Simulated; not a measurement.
Fractional charge and spin in the 7p shell of moscovium: the spin-up occupation runs from 1 to 2 and the spin-down occupation from 0 to 1; the fullest corner is Mc, [Rn] 5f14 6d10 7s2 7p(up 2, down 1). Calculated with a radial shooting solver on a logarithmic mesh with Libxc functionals: scalar-relativistic Kohn-Sham, PBE, spin-polarised, spherical densities, finite nucleus; Fermi nuclear charge, rms radius of each element as measured or else 0.836 A^(1/3) + 0.57 fm. Energy (eV) above the fullest corner. The planes named below are the two flat planes that join the four corners, with an edge along up + down = one added electron.

\begin{tabular}{lrrr}
down \ up & 1 & 1.5 & 2 \\ \hline
0 & 21.508 & 13.285 & 6.828 \\
0.5 & 13.640 & 7.322 & 2.668 \\
1 & 7.486 & 2.971 & 0.000 \\
\end{tabular}

Corners above the fullest one (they belong to Mc+ and the next ion): (up 2, down 0) 6.828 eV, (up 1, down 1) 7.486 eV, (up 1, down 0) 21.508 eV. With half an added electron in each spin the energy lies 0.165 eV from the planes, and with half an added electron in spin up alone -0.883 eV. The planes are only a guide here: the flat-plane condition holds for ground states with one frontier orbital, while this shell is degenerate and averaged over m.

Cost: 9 timed runs behind this needed 0.29 to 0.31 s of wall time each (median 0.3 s), on one thread (processor not recorded).
